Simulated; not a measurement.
Reactions of CH₇OPSi, SMILES `OC[SiH2]P`.

Isolated molecules relaxed with PBE0-D4/def2-TZVP; ΔE leaves out vibrations. CCSD(T)/CBS adds triple-zeta CCSD(T) − MP2 to the extrapolated MP2 energy (def2 sets, frozen cores). This one scheme is used for every species, atoms too. For atomizations the MP2-based limit and the directly extrapolated one differ by several kJ/mol either way, and by 10 to 25 for some Ge, Se and Sn compounds, so smaller differences from it don't rank the levels. DFT in def2-TZVPP. No spin–orbit coupling; open shells (•) take unrestricted orbitals. Spin–orbit coupling would lower the free atoms: a little for C, O, Si. One conformer a species, not always the lowest.

| reaction | B2PLYP (kcal/mol) | r2SCAN-D4 (kcal/mol) | PBE-D4 (kcal/mol) |
| --- | --- | --- | --- |
| `OC[SiH2]P` → C• + 7 H• + O• + P• + Si• | 840.5 | 852.5 | 861.5 |
| `OC[SiH2]P` + `C#CC1CC1` → `P[SiH2]C1CC1` + `C#CCO` | -2.5 | -2.1 | -1.5 |
| `OC[SiH2]P` + `CC[SiH](O)O` → `OC[SiH2]O` + `CC[SiH](O)P` | 7.0 | 7.1 | 6.9 |
| `OC[SiH2]P` + `N[Si]1([SiH3])CC1` → `[SiH3][Si]1(P)CC1` + `N[SiH2]CO` | -4.1 | -4.1 | -4.1 |
| `OC[SiH2]P` + HCl → `P[SiH2]CCl` + H₂O | -8.9 | -8.7 | -8.6 |
| `OC[SiH2]P` + `CC[SiH](O)[SiH3]` → `CC[SiH2]CO` + `O[SiH]([SiH3])P` | 0.6 | 0.5 | 0.6 |
| `OC[SiH2]P` + CH₃OH → `CO[SiH2]CO` + PH₃ | -18.1 | -16.0 | -12.6 |
| `OC[SiH2]P` → `C[SiH2]OP` | -42.9 | -39.8 | -34.5 |
| `OC[SiH2]P` + `[AlH2][NH][SiH3]` → `[AlH2][SiH2]P` + `OCN[SiH3]` | 31.0 | 30.2 | 26.7 |
| `OC[SiH2]P` + H–F → `F[SiH2]P` + CH₃OH | -36.3 | -34.3 | -30.5 |

Question: Give the CCSD(T)/CBS values in the same order. (Estimate.)

Answer: Computed: 853.1, -3.1, 6.8, -4.3, -10.7, 0.4, -16.7, -41.7, 31.0, -33.6 kcal/mol.

Largest T1 diagnostic: 0.014, for `[AlH2][SiH2]P`.

Wall times of runs on species here (2 to 15 atoms): PBE-D4/def2-TZVPP single point (25 runs), 0.2 to 7.5 s each on 2 to 4 threads, plus one NVIDIA H100 GPU for one of the runs; PBE0-D4/def2-TZVP vibrational analysis (21 runs), 0.8 s to 4.8 min each on 2 to 4 threads. They ran on various AMD EPYC, Arm Neoverse and Intel Xeon processors (where recorded). Some hosts and some GPUs were shared with other jobs. The program was a development build.
